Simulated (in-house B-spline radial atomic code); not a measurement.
The outermost shell (largest non-relativistic mean radius) with and without relativity; Dirac values are averaged over j. Computed with an all-electron radial atomic-structure program (B-spline basis): non-relativistic Hartree-Fock and Dirac-Hartree-Fock, averages of the configuration (point nuclei without relativity, finite nuclei with it).

```csv
ion,configuration,outermost shell,radius non-relativistic (bohr),radius Dirac (bohr),radius change (%),level non-relativistic (eV),level Dirac (eV),spin-orbit splitting (eV)
Bh,[Rn] 5f14 6d5 7s2,7s,4.0274,2.998,-25.559,-5.833,-9.2628,-
Hs,[Rn] 5f14 6d6 7s2,7s,3.9331,2.8806,-26.759,-5.985,-9.8456,-
Mt,[Rn] 5f14 6d7 7s2,7s,3.8493,2.7739,-27.937,-6.124,-10.431,-
Ds,[Rn] 5f14 6d9 7s1,7s,4.117,2.7152,-34.05,-5.393,-10.841,-
Rg,[Rn] 5f14 6d10 7s1,7s,4.0523,2.6217,-35.303,-5.470,-11.432,-
Cn,[Rn] 5f14 6d10 7s2,7s,3.6437,2.4988,-31.421,-6.481,-12.276,-
Fl,[Rn] 5f14 6d10 7s2 7p2,?,?,?,?,?,?,?
Mc,[Rn] 5f14 6d10 7s2 7p3,?,?,?,?,?,?,?
Lv,[Rn] 5f14 6d10 7s2 7p4,?,?,?,?,?,?,?
Ts,[Rn] 5f14 6d10 7s2 7p5,7p,2.9825,2.8222,-5.3754,-9.574,-10.781,9.8208
Og,[Rn] 5f14 6d10 7s2 7p6,7p,2.8203,2.6692,-5.36,-10.731,-12.252,11.804
```

(1) Fill in the row of Fl.

(2) Fill in the row of Mc.

(3) Fill in the row of Lv.

## Answers

(1) outermost shell: 7p; radius non-relativistic (bohr): 3.7465; radius Dirac (bohr): 3.552; radius change (%): -5.1924; level non-relativistic (eV): -6.172; level Dirac (eV): -6.5675; spin-orbit splitting (eV): 4.6598.

(2) outermost shell: 7p; radius non-relativistic (bohr): 3.4238; radius Dirac (bohr): 3.241; radius change (%): -5.3389; level non-relativistic (eV): -7.304; level Dirac (eV): -7.9545; spin-orbit splitting (eV): 6.2674.

(3) outermost shell: 7p; radius non-relativistic (bohr): 3.1789; radius Dirac (bohr): 3.008; radius change (%): -5.3738; level non-relativistic (eV): -8.434; level Dirac (eV): -9.352; spin-orbit splitting (eV): 7.9807.

Run times: 22 timed runs behind this took 0.12 to 3.8 s of wall time each (median 1.1 s), on one thread (processor not recorded).
